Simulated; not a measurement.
**Molecular dynamics of CH5AlCl2Si**

input.yaml

```yaml
crystal:
  periodic: [false, false, false]
  atoms:
    - { symbol: C, position_ang: [-0.624134, 0.445046, 1.524494] }
    - { symbol: Si, position_ang: [0.197477, 0.787488, -0.154501] }
    - { symbol: Al, position_ang: [0.684034, -1.053546, -1.470477] }
    - { symbol: Cl, position_ang: [-0.100309, -2.98586, -1.365698] }
    - { symbol: Cl, position_ang: [1.809308, -0.636991, -3.191487] }
    - { symbol: H, position_ang: [-0.180298, -0.42637, 2.109049] }
    - { symbol: H, position_ang: [-0.407838, 1.307179, 2.136381] }
    - { symbol: H, position_ang: [-1.685784, 0.282446, 1.435306] }
    - { symbol: H, position_ang: [-0.816732, 1.469363, -0.882373] }
    - { symbol: H, position_ang: [1.446202, 1.564424, -0.083066] }
basis:
  gaussian: { orbitals: STO-3G }
hamiltonian:
  xc: b3lyp
  dispersion: d4
md:
  timestep: 0.5
  n_steps: 266
  ensemble: nve
  temperature: 400.0
  initial_velocities: maxwell_boltzmann
  seed: 351378
scf:
  lower_state_search: "off"
```

Run as:

```bash
$ dft run input.yaml --threads 1 --pin off --max-ram 2048MiB --backend cpu --events-out ev --progress --plain --runs-dir out
```

It goes on from the last frame of an earlier run, with new velocities.

Output, in part (step lines, the closing report, with atoms numbered from 0):

```
md step     0: t =     0.00 fs  T =   400.0 K  F+E_penalty+E_count = -40187.75156639 eV  E_kin = 0.413632 eV  conserved = -40187.33793439 eV  (12 SCF iters)
[... lines left out ...]
Total energy: -40187.66023870 eV, -1476.8692735976 hartree
Atom 0 at    -0.597064    -0.118962     1.374069 Å, force    -1.357336     3.816318     0.388922 eV/Å
Atom 1 at     0.167176     0.801128    -0.082120 Å, force    -1.130890     0.491053    -1.307066 eV/Å
Atom 2 at     0.573252    -0.806662    -1.629789 Å, force     0.576541    -0.681579    -0.229540 eV/Å
Atom 3 at    -0.074546    -2.747459    -1.179022 Å, force    -0.135330     0.085142    -0.071344 eV/Å
Atom 4 at     1.888390    -0.841544    -3.258264 Å, force    -0.165394     0.209904     0.042020 eV/Å
Atom 5 at     0.131620    -0.503536     2.038014 Å, force     1.064396    -1.057369     0.912490 eV/Å
Atom 6 at    -1.159302     0.684676     1.958692 Å, force     0.637365    -1.245489    -0.526620 eV/Å
Atom 7 at    -1.336062    -0.842043     1.077775 Å, force    -0.260791    -0.847952    -0.281434 eV/Å
Atom 8 at    -0.794892     1.769462    -0.667967 Å, force     0.326664    -0.709312     0.500047 eV/Å
Atom 9 at     1.313944     1.630169     0.132159 Å, force     0.444775    -0.060716     0.572525 eV/Å
Dipole moment:    -0.245200     0.648603     0.415206 e Å
```

The steps, from the saved trajectory:

```json
{"time (fs)": "0.0", "T (K)": "400", "potential energy less start (eV)": "0.000", "conserved less start (meV/atom)": "0.00"}
{"time (fs)": "4.0", "T (K)": "363", "potential energy less start (eV)": "0.039", "conserved less start (meV/atom)": "0.00"}
{"time (fs)": "8.0", "T (K)": "346", "potential energy less start (eV)": "0.057", "conserved less start (meV/atom)": "0.12"}
{"time (fs)": "12.0", "T (K)": "297", "potential energy less start (eV)": "0.110", "conserved less start (meV/atom)": "0.31"}
{"time (fs)": "16.0", "T (K)": "150", "potential energy less start (eV)": "0.263", "conserved less start (meV/atom)": "0.51"}
{"time (fs)": "20.0", "T (K)": "313", "potential energy less start (eV)": "0.092", "conserved less start (meV/atom)": "0.18"}
{"time (fs)": "24.0", "T (K)": "366", "potential energy less start (eV)": "0.036", "conserved less start (meV/atom)": "0.05"}
{"time (fs)": "28.0", "T (K)": "331", "potential energy less start (eV)": "0.073", "conserved less start (meV/atom)": "0.09"}
{"time (fs)": "32.0", "T (K)": "356", "potential energy less start (eV)": "0.046", "conserved less start (meV/atom)": "0.06"}
{"time (fs)": "36.0", "T (K)": "229", "potential energy less start (eV)": "0.180", "conserved less start (meV/atom)": "0.34"}
{"time (fs)": "40.0", "T (K)": "246", "potential energy less start (eV)": "0.164", "conserved less start (meV/atom)": "0.43"}
{"time (fs)": "44.0", "T (K)": "366", "potential energy less start (eV)": "0.037", "conserved less start (meV/atom)": "0.26"}
{"time (fs)": "48.0", "T (K)": "368", "potential energy less start (eV)": "0.034", "conserved less start (meV/atom)": "0.14"}
{"time (fs)": "52.0", "T (K)": "430", "potential energy less start (eV)": "-0.032", "conserved less start (meV/atom)": "-0.06"}
{"time (fs)": "56.0", "T (K)": "372", "potential energy less start (eV)": "0.030", "conserved less start (meV/atom)": "0.12"}
{"time (fs)": "60.0", "T (K)": "280", "potential energy less start (eV)": "0.129", "conserved less start (meV/atom)": "0.46"}
{"time (fs)": "64.0", "T (K)": "288", "potential energy less start (eV)": "0.120", "conserved less start (meV/atom)": "0.43"}
{"time (fs)": "68.0", "T (K)": "271", "potential energy less start (eV)": "0.136", "conserved less start (meV/atom)": "0.27"}
{"time (fs)": "72.0", "T (K)": "410", "potential energy less start (eV)": "-0.011", "conserved less start (meV/atom)": "0.01"}
{"time (fs)": "76.0", "T (K)": "498", "potential energy less start (eV)": "-0.101", "conserved less start (meV/atom)": "-0.02"}
{"time (fs)": "80.0", "T (K)": "354", "potential energy less start (eV)": "0.050", "conserved less start (meV/atom)": "0.27"}
{"time (fs)": "84.0", "T (K)": "289", "potential energy less start (eV)": "0.118", "conserved less start (meV/atom)": "0.36"}
{"time (fs)": "88.0", "T (K)": "278", "potential energy less start (eV)": "0.130", "conserved less start (meV/atom)": "0.38"}
{"time (fs)": "92.0", "T (K)": "319", "potential energy less start (eV)": "0.086", "conserved less start (meV/atom)": "0.27"}
{"time (fs)": "96.0", "T (K)": "422", "potential energy less start (eV)": "-0.023", "conserved less start (meV/atom)": "0.01"}
{"time (fs)": "100.0", "T (K)": "390", "potential energy less start (eV)": "0.010", "conserved less start (meV/atom)": "0.02"}
{"time (fs)": "104.0", "T (K)": "301", "potential energy less start (eV)": "0.105", "conserved less start (meV/atom)": "0.23"}
{"time (fs)": "108.0", "T (K)": "346", "potential energy less start (eV)": "0.059", "conserved less start (meV/atom)": "0.36"}
{"time (fs)": "112.0", "T (K)": "233", "potential energy less start (eV)": "0.177", "conserved less start (meV/atom)": "0.48"}
{"time (fs)": "116.0", "T (K)": "224", "potential energy less start (eV)": "0.185", "conserved less start (meV/atom)": "0.26"}
{"time (fs)": "120.0", "T (K)": "376", "potential energy less start (eV)": "0.024", "conserved less start (meV/atom)": "-0.02"}
{"time (fs)": "124.0", "T (K)": "359", "potential energy less start (eV)": "0.043", "conserved less start (meV/atom)": "0.08"}
{"time (fs)": "128.0", "T (K)": "318", "potential energy less start (eV)": "0.086", "conserved less start (meV/atom)": "0.20"}
{"time (fs)": "132.0", "T (K)": "203", "potential energy less start (eV)": "0.208", "conserved less start (meV/atom)": "0.43"}
```

The run went to its last step. The conserved energy stayed within 0.52 meV per atom of its start (net change 0.12 meV per atom), so the integration is sound. A run of 0.13 ps of so small a system gives no equilibrium averages. Limits of this set-up: minimal basis.

The same pairs are bonded in the first frame and the last. Pairs count as bonded within 1.25 times the sum of covalent radii (0.12 Å more for H–H).

Last frame:

```xyz
10
Properties=species:S:1:pos:R:3
C -0.597 -0.119 1.374
Si 0.167 0.801 -0.082
Al 0.573 -0.807 -1.630
Cl -0.074 -2.748 -1.179
Cl 1.888 -0.842 -3.258
H 0.132 -0.503 2.038
H -1.159 0.685 1.959
H -1.336 -0.842 1.078
H -0.795 1.770 -0.668
H 1.314 1.630 0.132
```

Time of the run: 8.6 min on 1 thread of Arm Neoverse V1, with other jobs on the host, peak memory 0.1 GiB.
